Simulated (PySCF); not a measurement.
## Worked example: dipole moment from atomic charges

Ga(H)2(F)(AsH3) (AsFGaH5), SMILES [AsH3].[F][GaH2] (of its parts, which are bonded in the computed structure), neutral, multiplicity 1. Atoms are numbered in the order given.

```xyz
8

Ga     0.3513    -1.2795     0.0000
H      0.9754    -1.5168     1.4180
H      0.9754    -1.5168    -1.4180
F     -1.4406    -1.2633     0.0000
As     0.0258     1.4423     0.0000
H     -0.8569     1.9250     1.1322
H     -0.8569     1.9250    -1.1322
H      0.9867     2.6202     0.0000
```

Geometry optimised at B3LYP-D3(BJ)/def2-SVP. The structure was generated by enumeration; whether it is a known compound was not checked.

Charges (e) from PBE/def2-TZVPD (PySCF):

| atom | ESP fit | IAO |
|---|---|---|
| Ga1 | 0.581 | 0.539 |
| H2 | -0.183 | -0.135 |
| H3 | -0.183 | -0.135 |
| F4 | -0.400 | -0.555 |
| As5 | 0.012 | 0.255 |
| H6 | 0.066 | 0.015 |
| H7 | 0.066 | 0.015 |
| H8 | 0.040 | -0.001 |

The dipole moment of the full density is 3.62 D.

### Question
What dipole moment does each set of point charges give, and which comes closer to that of the density?

### Answer

μ = Σ q r, and 1 e Å = 4.8032 D.
ESP fit: Σ q r = (0.350, 0.693, 0.000) e Å, |μ| = 3.73 D.
IAO: Σ q r = (0.705, 0.844, 0.000) e Å, |μ| = 5.28 D.
ESP fit comes closer in size. Point charges leave out the atoms' own dipoles (lone pairs, polarised bonds); fits to the potential absorb them, partitions of the density don't.
